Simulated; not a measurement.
A nudged elastic band was laid between two geometries of CH$_{2}$BNO$_{2}$ (7 atoms, charge 0, multiplicity 1).

Computed with UKS B3LYP-D4/def2-SVP.

```yaml
movable_images: 7
climbing_image: yes
spring: 5.0 eV/Å²
optimiser: quadratic models (default)
start_path: through a guess of the saddle point
force_threshold: 0.05 eV/Å
iteration_limit: 60
end_points: relaxed
```

Image 0:

```xyz
7
Properties=species:S:1:pos:R:3
O -0.130 -2.292 0.744
C -0.105 -1.172 0.325
N 0.591 0.027 0.645
B -0.309 0.144 -0.434
O -0.813 0.985 -1.345
H 1.287 0.356 1.316
H -0.459 1.884 -1.296
```

Image 8:

```xyz
7
Properties=species:S:1:pos:R:3
O -0.580 -2.658 0.564
C -0.182 -1.547 0.404
N 0.702 -0.606 0.882
B -0.028 -0.143 -0.164
O 0.154 1.293 -0.683
H 0.638 1.852 -0.031
H -0.643 1.741 -1.018
```

(1) Which bonds break or form, and what moves?

(2) Give the energies along the band, and the barrier.

(3) What is the geometry of the highest image?

The band took 24 iterations and roughly 11 core-minutes.

## Answers

(1) Bonds broken: N3–H6. Bonds formed: O5–H6.

(2) It converged. The highest image is number 6 of 0 to 8, 3.61 eV above the first end and 0.70 eV above the last; the last end lies 2.91 eV above the first. The profile has 2 maxima (images 1, 6) with wells between them (image 2): this band takes more than one step, which may be the mechanism or a detour left from its start path. Neighbouring images differ by up to 1.6 eV, so the band resolves the path poorly. A vibrational analysis at the climbing image gives one clearly imaginary mode, 1621i cm⁻¹: a first-order saddle point. The orbitals stay closed-shell, which can raise the energy where a bond breaks towards radicals; this wasn't checked here.

```tsv
image	path coordinate (Å)	energy (eV)	N3–H6 (Å)	O5–H6 (Å)
0	0.00	0.00	1.02	3.45
1	0.61	0.23	1.02	3.49
2	1.22	0.17	1.02	3.37
3	1.83	0.22	1.02	3.04
4	2.44	0.94	1.02	2.51
5	3.06	2.04	1.06	1.87
6	3.67	3.61	1.45	1.20
7	4.23	3.06	2.10	0.99
8	4.80	2.91	2.62	0.99
```

(3) 
```xyz
7
Properties=species:S:1:pos:R:3
O -0.527 -2.397 0.828
C -0.142 -1.364 0.388
N 0.729 -0.315 0.671
B 0.026 -0.156 -0.526
O 0.120 1.292 -0.787
H 0.553 1.073 0.311
H -0.697 1.799 -0.930
```

Time of the run: 5.5 min on 2 threads of AMD EPYC 7R43 64-Core Processor (Zen 3) (shared host), peak memory 0.23 GiB.
